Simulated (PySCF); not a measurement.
Compound: C6H6O2.
Z-matrix (Å and degrees, GFN2-xTB geometry), rows numbered from 1:
```
C 
C   1  1.5083
O   2  1.2104  1  122.82
C   2  1.4681  1  115.30  3  -179.97
C   4  1.4274  2  129.48  1    -0.02
C   5  1.3567  4  105.91  2   179.98
O   6  1.3469  5  110.77  4    -0.01
C   7  1.3310  6  107.30  5     0.02
H   1  1.0879  2  109.72  3  -120.64
H   1  1.0879  2  109.72  3   120.34
H   1  1.0866  2  109.84  3    -0.14
H   5  1.0697  4  127.43  2    -0.07
H   6  1.0720  5  131.94  4  -179.99
H   8  1.0721  4  130.55  2     0.06
```

Probes without a nucleus sit at each ring's centroid and 1 Å off its mean plane on both sides; NICS is minus the shielding there, NICSzz its component along the normal. Level: GIAO PBE0/pcSseg-1 (PySCF, non-relativistic, gas phase) on the GFN2-xTB geometry, one conformer.

Ring bond lengths (Å), with Mayer bond orders in brackets: C4–C5 1.427 (1.23), C5–C6 1.357 (1.63), C6–O7 1.347 (1.06), O7–C8 1.331 (1.12), C8–C4 1.374 (1.55).

What do the NICS probes read (ppm)?

```
          ring                                               type  NICS(0)  NICS(1), two faces  NICS(1)zz, two faces  rms pucker (Å)  centre to ring atoms, mean (Å)
C4–C5–C6–O7–C8  5-membered ring with O; formal bonds all aromatic    -11.8       -10.3 / -10.3         -25.7 / -25.7            0.00                            1.16
```

What can be read from them?

- C4–C5–C6–O7–C8: mean NICS(1)zz -25.7 ppm, shielded, aromatic by this magnetic criterion (flat ring, no four-coordinate atom).

How equal are the bonds by HOMA? HOMA takes Krygowski's 1993 parameters.

- C4–C5–C6–O7–C8: HOMA 0.51; the largest term is that of C6–O7, α(R − Ropt)² = 1.06.

What field does 7.05 T along the ring normal induce along that normal at the first NICS(1) probe listed for ring C4–C5–C6–O7–C8, 1 Å off the ring?

NICSzz × B0 = -25.7 ppm × 7.05 T = -181 μT, against the applied field.

Give the inner angles of the rings and the Hirshfeld charges of the ring atoms.

- C4–C5–C6–O7–C8: C4 105.1° (-0.056 e), C5 105.9° (-0.085 e), C6 110.8° (+0.009 e), O7 107.3° (-0.048 e), C8 110.9° (+0.037 e); sum 540.0° against 540° for a flat convex ring.

Cost: the PBE0/pcSseg-1 NMR shielding run behind this (14 atoms in its input) took 22 s on one thread (processor not recorded).
